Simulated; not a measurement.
Calculated with an electronic-structure code (gas phase, PBE0-D4/def2-TZVP geometries, no zero-point term in ΔE). CCSD(T)/CBS is the MP2 limit (def2-TZVPP, def2-QZVPP) plus CCSD(T) − MP2 in def2-TZVPP, frozen cores. DFT in def2-TZVPP. B3LYP here is the variant with VWN-RPA as its local correlation; programs differ in this. Each species was taken in one conformer, which may not be the lowest.

`CC[Si]CC` + `CCO[SiH2]Cl` → `CC(C)O[SiH2]Cl` + `CC[Si]C`  (formal exchange of groups at a C–C bond)

Problem. Is it downhill or uphill in electronic energy at CCSD(T)/CBS, and by how much? (An estimate is asked.)

Solution. Computed: Downhill: ΔE = -0.31 eV.

Problem. What do these levels give: PBE-D4, B3LYP-D4, ωB97X-V, MP2/def2-QZVPP, SCS-MP2/def2-QZVPP, HF/CBS(def2)? (Estimate.)

Solution. The calculation gave: PBE-D4 -0.28, B3LYP-D4 -0.29, ωB97X-V -0.31, MP2/def2-QZVPP -0.30, SCS-MP2/def2-QZVPP -0.29, HF/CBS(def2) -0.29 eV.

Largest T1 diagnostic among the species: 0.011.

Wall times of runs on species here: PBE0-D4/def2-TZVP vibrational analysis (3 runs), 2.3 to 5.1 min each. They ran on 2 to 4 threads of Arm Neoverse N1 (where recorded). Some shared hosts; development build.
